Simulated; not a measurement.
The numbers below are computed, except where a source is named.
The selenium ion Se4+, 30 electrons, occupied as [Ar] 3d10 4s2.

Code: a radial shooting solver on a logarithmic mesh with Libxc functionals. Model: non-relativistic Kohn-Sham, exchange-only PBE, spin-polarised, spherical densities, point nucleus.

Energy parts (eV):
total: -65193.970
kinetic: 65193.970
electron-nucleus: -154461.803
Hartree: 26354.140
exchange: -2280.277

Orbitals (lengths in bohr, moments of r in powers of bohr; <r^-3> diverges for s and p1/2):
| orbital | occ. | eigenvalue (eV) | <1/r> | <r^-3> |
|---|---|---|---|---|
| 1s | 2 | -12353.65 | 33.50 | - |
| 2s | 2 | -1612.275 | 7.405 | - |
| 2p | 6 | -1453.121 | 7.382 | 1150 |
| 3s | 2 | -255.7234 | 2.428 | - |
| 3p | 6 | -200.9672 | 2.314 | 162.0 |
| 3d | 10 | -103.9710 | 2.048 | 20.19 |
| 4s | 2 | -59.8640 | 0.8179 | - |

The highest occupied level is 4s at -59.864 eV. The electron density at the nucleus is 2.71e+04 e/bohr^3. Virial ratio -V/T = 2.00000. The density falls to 0.001 e/bohr^3 at r = 2.97 bohr.

The run behind this needed 0.24 s on one thread (processor not recorded).
